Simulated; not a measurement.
Total energies of Au(CO)(CN) (AuC₂NO) from the program at PBE0-D4/def2-TZVP, gas phase (1 Eh = 27.2114 eV = 2625.5 kJ/mol). The reference geometry is relaxed at PBE-D4/def2-SVP.

```json
{"state": "charge 0 singlet", "geometry": "reference", "energy (Eh)": "-341.78495"}
{"state": "charge 1 doublet", "geometry": "reference", "energy (Eh)": "-341.37562"}
{"state": "charge 1 doublet", "geometry": "relaxed at PBE-D4/def2-SVP", "energy (Eh)": "-341.38001"}
{"state": "free Au atom (doublet)", "geometry": "–", "energy (Eh)": "-135.70229"}
{"state": "free C atom (triplet)", "geometry": "–", "energy (Eh)": "-37.80537"}
{"state": "free O atom (triplet)", "geometry": "–", "energy (Eh)": "-75.01860"}
{"state": "free N atom (quartet)", "geometry": "–", "energy (Eh)": "-54.54382"}
```

In the def2 sets Au takes a core potential; there is no spin–orbit coupling.

(1) Work out the vertical ionisation energy to the doublet.

(2) How much does the charge 1 doublet relax, and what is the adiabatic ionisation energy?

(3) What is the binding energy per atom against free atoms?

(1) E(charge 1 doublet) − E(charge 0 singlet) = -341.37562 − (-341.78495) = 0.40933 Eh = 11.14 eV. For comparison, −ε of the highest occupied level is 8.92 eV at this level, 2.22 eV less.

(2) Relaxation: -341.37562 − (-341.38001) = 0.00439 Eh = 0.12 eV. Adiabatic ionisation energy: 0.40494 Eh = 11.02 eV, without zero-point energy. 

(3) Atoms: 1 × (-135.70229) + 2 × (-37.80537) + 1 × (-75.01860) + 1 × (-54.54382) = -340.87545 Eh. Binding: -340.87545 − (-341.78495) = 0.90950 Eh = 24.75 eV, or 4.95 eV for each of 5 atoms (no zero-point energy, no counterpoise term).

Run times: 3 timed runs behind this (PBE0-D4/def2-TZVP single point; inputs of 5 atoms) took 1.6 to 6.5 s of wall time each, on 4 threads of AMD EPYC 7B13. Launch command: `dft run in.yaml --threads 4 --pin off --events-out ev --progress --plain --max-ram 3916MiB`. The hosts were shared, and the program was a development build.
